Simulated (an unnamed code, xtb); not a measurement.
Molecule: ZrF$_{2}$ (charge 0, singlet). SMILES: [F][Zr][F]

Atoms: Zr1, F2, F3. Bonds: Zr1-F2, Zr1-F3.

Optimised bond lengths (Å) and angles (degrees) at several levels: GFN1-xTB with xtb; GFN2-xTB with xtb; HF/def2-TZVP with the unnamed code; SVWN5/def2-TZVP with the unnamed code; r2SCAN/def2-TZVP with the unnamed code; wB97X-V/def2-TZVP with the unnamed code; MP2/def2-TZVP with the unnamed code.

```csv
coordinate,GFN1-xTB,GFN2-xTB,HF/def2-TZVP,SVWN5/def2-TZVP,r2SCAN/def2-TZVP,wB97X-V/def2-TZVP,MP2/def2-TZVP
Zr1-F2,1.844,1.812,1.881,1.849,…,1.874,1.882
F2-Zr1-F3,180.0,179.9,117.4,111.2,…,113.5,114.8
```

Some entries are withheld; supply them.


- Zr1-F2, r2SCAN/def2-TZVP: 1.865
- F2-Zr1-F3, r2SCAN/def2-TZVP: 108.3
